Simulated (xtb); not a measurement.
xtb was given this input:
```
$ xtb mol.xyz --gfn 2 --opt vtight --json

# file mol.xyz
5

C     -0.01733965     0.03151860    -0.49905301
C      0.02221223    -0.07264019     0.76869595
H      0.03821014     0.93374198    -1.10026453
H     -0.00162795    -0.94544100    -1.08760158
O      0.03834202    -0.05569073     1.91119193
```

What does this run give for the dipole moment, HOMO-LUMO gap, total energy at the end of the optimisation?


```json
{
 "dipole_moment": "2.04 D",
 "HOMO-LUMO gap": "3.69 eV",
 "total_energy_at_the_end_of_the_optimisation": "-9.318187 Ha"
}
```
